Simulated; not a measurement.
Np88+, configuration [He] 2s2 2p1 (the NIST ground configuration).

Method: scalar-relativistic Kohn-Sham, exchange-only LDA, spin-polarised, spherical densities, point nucleus; open shells are filled with parallel spins first (spin-orbit coupling, left out, can overturn this in heavy ions); computed with a radial shooting solver on a logarithmic mesh with Libxc functionals.

Energy parts (hartree):
total: -13436.5120
kinetic: 17735.6889
electron-nucleus: -31440.1113
Hartree: 364.5376
exchange: -96.6272

Orbitals (lengths in bohr, moments of r in powers of bohr; r(90%) holds 90 % of the orbital's charge):
orbital  occ.  eigenvalue (hartree)  <1/r>  r(90%)
1s up       1             -4814.840  125.7  0.0248
1s down     1             -4813.677  125.7  0.0248
2s up       1             -1204.946  30.64  0.0850
2s down     1             -1202.876  30.61  0.0851
2p up       1             -1067.845  25.40  0.0821
2p down     0             -1065.529  25.38  0.0822
3s up       0             -507.3938  12.54   0.189
3s down     0             -506.7472  12.53   0.189
3p up       0             -467.1252  11.04   0.192
3p down     0             -466.4450  11.02   0.193

The highest occupied level is 2p up at -29058 eV. Spin moment in Bohr magnetons: 1. Summed over all electrons, <r^2> = 0.01070 bohr^2, which gives a Langevin (diamagnetic) susceptibility term of -0.00848 x 10^-6 cm^3/mol.

The run behind this needed 0.08 s (wall time) on one thread (processor not recorded).
